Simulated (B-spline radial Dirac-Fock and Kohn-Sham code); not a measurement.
## Binding energies of Pu⁴⁵⁺ at several levels of theory

System: plutonium as Pu⁴⁵⁺ in the configuration 1s2 2s2 2p6 3s2 3p6 3d10 4s2 4p6 4d10 4f3.

The density-functional columns are spherical, spin-unpolarised Dirac-Kohn-Sham results without Breit or QED terms: −ε is minus the orbital energy of the initial state and ΔSCF the difference of two total energies. The reference in the last column comes from Dirac-Fock ΔSCF + Breit + QED. All numbers are from a radial atomic solver, in eV; a selection of levels is shown. For the 1s level of heavy atoms much of the gap between ΔSCF and the reference is the Breit and QED part, -794.9 eV here; for other levels the error of the functional can be larger.

| level | LDA −ε | LDA ΔSCF | Dirac-Fock |
| --- | --- | --- | --- |
| K (1s) | 123774.7 | 124601.6 | 123807.9 |
| L1 (2s) | 24922.4 | 25104.7 | 25134.4 |
| L2 (2p1/2) | 24153.5 | 24384.8 | 24288.2 |
| L3 (2p3/2) | 19896.3 | 20079.6 | 20077.4 |
| M1 (3s) | 7789.9 | 7861.7 | 7926.1 |
| M2 (3p1/2) | 7436.9 | 7513.5 | 7546.9 |
| M3 (3p3/2) | 6438.3 | 6506.2 | 6548.5 |
| M4 (3d3/2) | 5876.8 | 5955.1 | 5961.6 |
| M5 (3d5/2) | 5676.0 | 5751.5 | 5763.8 |
| N1 (4s) | 3289.6 | 3327.6 | 3362.0 |
| N2 (4p1/2) | 3129.7 | 3168.2 | 3188.6 |
| N3 (4p3/2) | 2826.4 | 2861.8 | 2885.8 |
| N4 (4d3/2) | 2574.2 | 2610.7 | 2612.1 |
| N5 (4d5/2) | 2514.7 | 2550.4 | 2553.4 |
| N6,7 (4f) | 2194.6 | 2233.4 | 2230.4 |

Values without a named source are computed, but for edge energies of neutral atoms, which are taken from tables.
